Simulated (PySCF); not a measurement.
33S chemical shifts

- NMR shieldings at PBE0/pcSseg-1/GIAO
- GFN2-xTB structure
- program: PySCF
- in vacuum, one averaged value for each set of equivalent atoms, non-relativistic, one computed conformer

Shieldings were converted by a linear fit to measured shifts: 33S (scatter 33.3 ppm rms vs sulfate, solution or neat liquid). A few per cent of atoms miss by over 2 rms, more outside the fitted compound classes.

Q: Give the 33S shifts of `C=CS[SiH2]SC`, `C#C[C@H]1CC[S@](=O)CC1`.

A: 
```
                               compound                 environment  δ (ppm)
[CH2:1]=[CH:2][S:3][SiH2:4][S:5][CH3:6]  S3: sulfur bonded to C, Si     -410
[CH2:1]=[CH:2][S:3][SiH2:4][S:5][CH3:6]  S5: sulfur bonded to C, Si     -521
                 C#C[C@H]1CC[S@](=O)CC1            sulfoxide sulfur      -59
```

Q: Match the shifts -30, -118, -413 ppm to `C=C[C@@H](C)CC[S@](C)=O`, `[SiH3]Sc1ccccc1`, `CCOCc1cccs1`.

A: -30: C=C[C@@H](C)CC[S@](C)=O (sulfoxide sulfur); -118: CCOCc1cccs1 (aromatic ring sulfur); -413: [SiH3]Sc1ccccc1 (sulfur bonded to C, Si).

Run times: 5 timed runs behind this (PBE0/pcSseg-1 NMR shielding; inputs of 14 to 23 atoms) took 28 s to 2.2 min of wall time each (median 41 s), on one thread of Arm Neoverse V1 or Intel Xeon at 2.7 GHz (where recorded). Some hosts were shared with other jobs.
